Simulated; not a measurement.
## Ligand exchange: Nb(CH3)(OH)2O + Si2H6O2 → Nb(OH)3O + CH8OSi2

Species: Nb(CH3)(OH)2O, singlet; Si2H6O2 `O[SiH2][SiH2]O`, singlet; Nb(OH)3O, singlet; CH8OSi2 `C[SiH2][SiH2]O`, singlet. The partners trade CH3 for OH: Nb–CH3 and Si–OH bonds give way to Nb–OH and Si–CH3.

Shapes, held fixed at every level: PBE0-D4/def2-TZVP. Flexible molecules stand in one conformer, not always the lowest. Programs: an electronic-structure code. Electronic energies: no zero-point or thermal term.

| level | kind | ΔE (kJ/mol) | less CCSD(T)/def2-TZVPP | core time (sum over the molecules) |
| --- | --- | --- | --- | --- |
| HF/def2-TZVPP | Hartree–Fock | -55.3 | +1.0 | – |
| PBE-D4/def2-TZVPP | GGA | -66.5 | -10.2 | 38 s |
| r2SCAN-D4/def2-TZVPP | meta-GGA | -64.0 | -7.7 | 64 s |
| wB97M-V/def2-TZVPP | range-separated hybrid | -58.5 | -2.2 | 2.6 min |
| wB97X-V/def2-TZVPP | range-separated hybrid | -62.1 | -5.8 | 1.9 min |
| CCSD/def2-TZVPP | coupled cluster or CI | -55.1 | +1.2 | – |
| CCSD(T)/def2-TZVPP | coupled cluster or CI | -56.3 | 0.0 | 37 min |

The highest level, CCSD(T)/def2-TZVPP, gives ΔE = -56.3 kJ/mol; the levels span -66.5 to -55.1. The column of differences is taken from that level and isn't an error. No measured value is set beside it here. T1 is large for Nb(CH3)(OH)2O (0.022), Nb(OH)3O (0.022), so single-reference values are less sure there. For atoms past krypton def2 sets carry core potentials with scalar relativity. Outer-core shells of Nb are correlated in most correlated rows, in sets that cover them unevenly. Core time is wall time times threads, on shared x86 and Arm servers, and rough.

Time and hardware: 22 timed runs behind this (inputs of 8 to 12 atoms) needed 2.2 s to 5.2 min of wall time each (median 9.3 s), on 2 to 4 threads of Arm Neoverse V1 or Arm Neoverse V2 (where recorded). Among them: PBE-D4/def2-TZVPP single point (4 runs), 2.2 to 4.3 s each; CCSD(T)/def2-TZVPP single point (4 runs), 99 s to 5.2 min each. The times give a sense of scale, and aren't a controlled comparison. Some hosts were shared, so the times are rough. The program was a development build.
